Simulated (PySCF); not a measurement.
A series of derivatives of [SiH3]Oc1ccccc1

Parent skeleton `[SiH3:1][O:2][c:3]1[cH:4][cH:5][cH:6][cH:7][cH:8]1`; one hydrogen on atom 1 is replaced by X. Hydrogens on one atom are averaged.

- PBE0/pcSseg-1 with gauge-including orbitals
- geometry: PBE0-D3(BJ)/def2-SVP
- code: PySCF 2.14
- averaged over atoms made equivalent by symmetry, fast rotation or ring inversion, relativity neglected, no solvent, one computed conformer

δ = σ(ref) − σ, references computed at the same level: TMS for $^{29}$Si (σref 351.99), $^{13}$C (σref 184.41), $^{1}$H (σref 31.27); $^{17}$O (σref 334.56) against H2O.

Parent (X = H): Si1 -36.9, O2 97.7, C3 162.5, C4/C8 121.6, C5/C7 135.3, C6 126.1, H(Si1) 5.05, H(C4)/H(C8) 6.93, H(C5)/H(C7) 7.39 ppm. Effects are Δδ = δ(X) − δ(H), positive for deshielding.

**Question.** Give Δδ (ppm) for X = OCH3, isopropenyl, B(OH)2, allyl, CH2F, OGeH3, Cl, NHSiH3, OSiH3.

**Answer.** 
```csv
X,SMILES,Si1,O2,C3,C4/C8,C5/C7,C6,H(Si1),H(C4)/H(C8),H(C5)/H(C7)
OCH3,CO[SiH2]Oc1ccccc1,+7.4,+30.9,-1.8,+0.7,+0.1,-0.1,+0.03,-0.12,-0.03
isopropenyl,C=C(C)[SiH2]Oc1ccccc1,+6.0,+6.8,-0.4,+0.5,+0.0,-0.3,+0.16,+0.06,+0.00
B(OH)2,OB(O)[SiH2]Oc1ccccc1,+0.7,+2.9,+0.1,-0.1,+0.1,+0.0,+0.01,+0.03,+0.02
allyl,C=CC[SiH2]Oc1ccccc1,+17.2,+16.3,-0.1,+0.2,+0.0,-0.3,-0.16,-0.01,-0.02
CH2F,FC[SiH2]Oc1ccccc1,+11.1,+4.7,-0.8,+0.1,+0.2,+0.3,+0.13,-0.02,+0.01
OGeH3,[GeH3][O][SiH2]Oc1ccccc1,+7.6,+32.4,-1.7,+0.4,+0.2,-0.1,+0.31,-0.07,-0.02
Cl,Cl[SiH2]Oc1ccccc1,+20.7,+38.7,-1.4,+1.5,+0.2,+1.4,+0.47,+0.23,+0.03
NHSiH3,[SiH3]N[SiH2]Oc1ccccc1,+6.3,+40.9,-1.1,+0.7,+0.0,-0.4,+0.06,-0.08,-0.04
OSiH3,[SiH3]O[SiH2]Oc1ccccc1,+4.0,+30.9,-2.0,+0.5,+0.2,+0.1,+0.26,-0.06,-0.01
```

**Question.** Which position responds most, and to which substituents?

**Answer.** O2: from +2.9 ppm with B(OH)2 to +40.9 ppm with NHSiH3.

Experimental scales use liquid or dissolved standards, which lie at an offset from isolated H2O (liquid H2O: subtract about 36 ppm).

Cost: 10 timed runs behind this (PBE0/pcSseg-1 NMR shielding; inputs of 16 to 23 atoms) took 24 s to 2.4 min of wall time each (median 63 s), on one thread of various Arm Neoverse and Intel Xeon processors (where recorded). Some hosts were shared, so the times are rough.
